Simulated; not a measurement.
Program: an electronic-structure code.

input.yaml

```yaml
crystal:
  periodic: [false, false, false]
  atoms:
    - { symbol: Si, position_ang: [-1.124621, -1.921565, 0.814639] }
    - { symbol: C, position_ang: [0.553433, -1.097343, 0.973245] }
    - { symbol: C, position_ang: [0.872768, 0.049692, 0.335783] }
    - { symbol: O, position_ang: [-0.015703, 0.691324, -0.474397] }
    - { symbol: Si, position_ang: [0.280124, 2.137476, -1.3217] }
    - { symbol: H, position_ang: [-2.238729, -1.027529, 1.293755] }
    - { symbol: H, position_ang: [-1.429865, -2.308459, -0.609149] }
    - { symbol: H, position_ang: [-1.130756, -3.171546, 1.653514] }
    - { symbol: H, position_ang: [1.339854, -1.539562, 1.605863] }
    - { symbol: H, position_ang: [1.868754, 0.528474, 0.436645] }
    - { symbol: H, position_ang: [0.608648, 3.246202, -0.359465] }
    - { symbol: H, position_ang: [1.42677, 1.954653, -2.278201] }
    - { symbol: H, position_ang: [-0.990177, 2.423284, -2.055732] }
basis:
  gaussian: { orbitals: def2-SVP }
hamiltonian:
  xc: pbe
neb:
  order_check: false
  images: 5
  f_tol: 0.03
  max_iterations: 8
  final_atoms:
    - { symbol: Si, position_ang: [-0.68016796, -2.00026245, 0.91563645] }
    - { symbol: C, position_ang: [0.27257322, -0.72348697, -0.06095285] }
    - { symbol: C, position_ang: [-0.01175911, 0.61157759, -0.10741514] }
    - { symbol: O, position_ang: [-1.03466133, 1.2196057, 0.55261247] }
    - { symbol: Si, position_ang: [1.00088087, 1.86019849, -1.12905366] }
    - { symbol: H, position_ang: [-1.83270515, -1.31262695, 1.62050971] }
    - { symbol: H, position_ang: [-1.26385682, -3.07580227, 0.03881078] }
    - { symbol: H, position_ang: [0.16091476, -2.66260182, 1.97434807] }
    - { symbol: H, position_ang: [1.13769015, -1.06158024, -0.65570065] }
    - { symbol: H, position_ang: [-1.53205491, 0.53983764, 1.0613256] }
    - { symbol: H, position_ang: [1.57818578, 2.91562705, -0.22637742] }
    - { symbol: H, position_ang: [2.10896307, 1.12279196, -1.82554654] }
    - { symbol: H, position_ang: [0.11649745, 2.53182327, -2.14339682] }
  initial_path: idpp
  optimiser: cg
```

Run as:

```bash
$ dft run input.yaml --threads 2 --pin off --max-ram 3072MiB --backend cpu --events-out ev --progress --plain --runs-dir out
```

What happens when this is run?

The input was rejected before any iteration.

```
Error: YAML parse error: error: line 41 column 14: unknown variant `cg`, expected one of quadratic_models, fire, lbfgs
  --> <input>:41:14
   |
39 |     - { symbol: H, position_ang: [0.11649745, 2.53182327, -2.14339682] }
40 |   initial_path: idpp
41 |   optimiser: cg
   |              ^ unknown variant `cg`, expected one of quadratic_models, fire, lbfgs
```

Time and hardware: the PBE/def2-SVP path search behind this (13 atoms in its input) lasted 0.02 s of wall time on 2 threads of Arm Neoverse V2. The host was shared, and the program was a development build.
